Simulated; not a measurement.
Two members of one family (Series InH2X), computed with an electronic-structure code in the gas phase; def2 core potentials for In, no spin–orbit coupling. The two geometries come from different levels. Binding counts from free atoms in the multiplicity of their measured ground term, without zero-point energy. A dash marks a value that wasn't run or was left out as unsound. The structures are stationary points that may keep the symmetry of their start. Remarks come from the PBE and PBE0 runs and from stability tests at other levels; not every state was tested. A HOMO above zero means that the electron is unbound at that level and held by the basis, or that self-interaction error raises the level; the energy of removing that electron tells which.

First: InH2(NCS) (singlet, charge 0, r2SCAN-D4/def2-SVP geometry).

Cartesian coordinates in Å:
```
In -0.724 1.209 0.511
H 0.362 2.508 0.694
H -2.380 0.882 0.743
N 0.254 -0.466 -0.211
C 0.851 -1.428 -0.606
S 1.637 -2.704 -1.131
```

| level | HOMO (eV) | LUMO (eV) | gap (eV) | vertical EA (eV) | binding per atom (eV) |
| --- | --- | --- | --- | --- | --- |
| r2SCAN-D4/def2-TZVPD | -5.93 | -2.81 | 3.12 | 1.03 | 3.39 |
| r2SCANh-D4/def2-TZVP | -6.30 | -2.56 | 3.74 | – | 3.34 |
| PBE0-D4/def2-SVP | -6.64 | -2.32 | 4.32 | – | 3.37 |
| PBE0-D4/def2-TZVPD | -6.78 | -2.40 | 4.38 | 0.98 | 3.38 |
| CAM-B3LYP-D4/def2-TZVP | -7.94 | -1.61 | 6.34 | – | 3.36 |

Remarks: HOMO above zero (-1 doublet).

Second: InH2(NCO) (singlet, charge 0, PBE0-D4/def2-SVP geometry).

```xyz
6

In   -0.586   -1.250   -0.244
H     0.564   -2.405   -0.765
H    -2.273   -1.254    0.040
N     0.260    0.574    0.134
C     0.768    1.643    0.323
O     1.265    2.691    0.511
```

**Question.** Estimate the same table for the second.

**Answer.** 
| level | HOMO (eV) | LUMO (eV) | gap (eV) | vertical EA (eV) | binding per atom (eV) |
| --- | --- | --- | --- | --- | --- |
| r2SCAN-D4/def2-TZVPD | -6.75 | -2.57 | 4.17 | 0.73 | 3.75 |
| r2SCANh-D4/def2-TZVP | -7.22 | -2.32 | 4.91 | – | 3.69 |
| PBE0-D4/def2-SVP | -7.66 | -2.07 | 5.59 | – | 3.75 |
| PBE0-D4/def2-TZVPD | -7.81 | -2.17 | 5.64 | 0.68 | 3.74 |
| CAM-B3LYP-D4/def2-TZVP | -9.14 | -1.37 | 7.76 | – | 3.75 |

Remarks: HOMO above zero (-1 doublet).

Run times: 18 timed runs behind this (inputs of 6 atoms) took 0.8 to 9 s of wall time each (median 2.4 s), on 4 threads of Arm Neoverse V1 or Arm Neoverse V2. For example: PBE0-D4/def2-SVP single point (2 runs), 0.8 to 0.85 s each; PBE0-D4/def2-TZVP single point (2 runs), 1.4 to 1.6 s each; r2SCANh-D4/def2-TZVP single point (2 runs), 2.2 to 3 s each; PBE0-D4/def2-TZVPD single point (4 runs), 1.8 to 4.9 s each; PBE0-D4/def2-SVP relaxation, 5.5 s; r2SCAN-D4/def2-SVP relaxation, 9 s. The times give a sense of scale, and aren't a controlled comparison. The hosts were shared, so the times are rough. The program was a development build.
